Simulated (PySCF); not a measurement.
Computed properties of Al2(mu-F)2(OH)4 (Al₂F₂H₄O₄), SMILES [OH][Al]([F])[OH].[F][Al]([OH])[OH] (of the two monomers; the molecule is their bridged dimer), neutral, multiplicity 1

Al2(mu-F)2(OH)4 (Al2F2H4O4), SMILES [OH][Al]([OH])[F].[OH][Al]([OH])[F] (of the two monomers; the molecule is their bridged dimer), neutral, multiplicity 1. Geometry: B3LYP-D3(BJ)/def2-SVP. The isomer is the one that the SMILES or the coordinates give; other isomers of the formula were not compared. Other conformers were not sampled. All values are computed for the isolated molecule unless a solvent is named; none is compared with measurement here.

**Structure.** The optimised structure has C2h symmetry. All 30 harmonic modes at B3LYP-D3(BJ)/def2-SVP (PySCF) are real, so it is a minimum.

**Vibrations.** The strongest infrared lines (harmonic, unscaled, degenerate partners summed) lie at 587 cm⁻¹ (395 km/mol, H 32 %, O 32 %, F 25 %, Al 12 %), 216 cm⁻¹ (380 km/mol, H 75 %, O 19 %), 559 cm⁻¹ (312 km/mol, H 55 %, F 29 %, Al 8 %). The softest mode is at 40 cm⁻¹ and the zero-point energy is 38.2 kcal/mol.

**Electronic structure.** CAM-B3LYP/def2-TZVP (PySCF) places the frontier levels at -10.57 and 0.40 eV, a gap of 10.97 eV, and gives a dipole moment of 0.00 D. PBE/def2-TZVP (PySCF) at the same geometry gives -7.27 and -1.30 eV, so its gap is 5.00 eV narrower. An orbital gap is neither the optical nor the fundamental gap.

**Excitations.** TDA-M06-2X/def2-SVPD (PySCF) has S1 at 7.71 eV (161 nm, f = 0.000, dark); the most intense of the 6 singlets computed lies at 8.25 eV (f = 0.25). T1 (TDA) is at 7.40 eV, 0.31 eV under S1. TDA-PBE/def2-SVPD (PySCF) puts S1 at 5.91 eV. No vertical singlet excitation falls in the visible range (under 3.1 eV).

**NMR.** GIAO shifts at PBE0/pcSseg-1 (PySCF) (non-relativistic, atoms alike by connectivity averaged): ¹H at 1.6 ppm against TMS; ¹⁹F at -195.4 ppm against CFCl3.
